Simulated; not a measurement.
CH6Cl2Si2, SMILES `C[Si]([SiH3])(Cl)Cl`. The species carries charge 0 and has multiplicity 1.

Z-matrix (Å, degrees):
```
C
Si 1 1.854
H 1 1.092 2 110.1
H 1 1.092 2 110.2 3 119.9
H 1 1.092 2 110.2 3 -119.9
Si 2 2.337 1 115.8 3 180.0
Cl 2 2.061 1 108.5 3 -58.6
Cl 2 2.061 1 108.5 3 58.6
H 6 1.485 2 109.2 1 179.9
H 6 1.487 2 109.5 1 -59.9
H 6 1.487 2 109.5 1 59.8
```

(1) List the harmonic frequencies (cm⁻¹, unscaled) at PBE0-D4/def2-TZVP. (Best estimate.)

(2) Is this a minimum?

(3) Give the ideal-gas thermochemistry at 298.15 K and 1 bar (rigid rotor, harmonic oscillator; point group Cs, symmetry number 1).

(4) And at 400, 500, 600, 800 and 1000 K?

## Answers

(1) Computed: 100, 104, 114, 167, 183, 191, 203, 389, 498, 505, 531, 566, 741, 794, 799, 874, 932, 934, 1274, 1439, 1440, 2218, 2230, 2242, 3052, 3144, 3146.

(2) Yes, all 27 modes are real.

(3) Zero-point energy 172.3 kJ/mol; H(298) − E = 198.2 kJ/mol; entropy 391.5 J/(mol·K), of which translation 170.9, rotation 121.5, vibration 99.1; G(298) − E = 81.5 kJ/mol.

(4) 
| T (K) | H − E (kJ/mol) | S (J/mol/K) | G − E (kJ/mol) |
| --- | --- | --- | --- |
| 400 | 212.6 | 433.0 | 39.4 |
| 500 | 228.6 | 468.4 | -5.7 |
| 600 | 245.8 | 499.9 | -54.1 |
| 800 | 283.5 | 553.9 | -159.7 |
| 1000 | 324.2 | 599.3 | -275.1 |

Wall-clock times of runs on this molecule (11 atoms): PBE0-D4/def2-TZVP relaxation, 33 s; PBE0-D4/def2-TZVP vibrational analysis, 3.2 min. They ran on 4 threads (processor not recorded). The program was a development build.
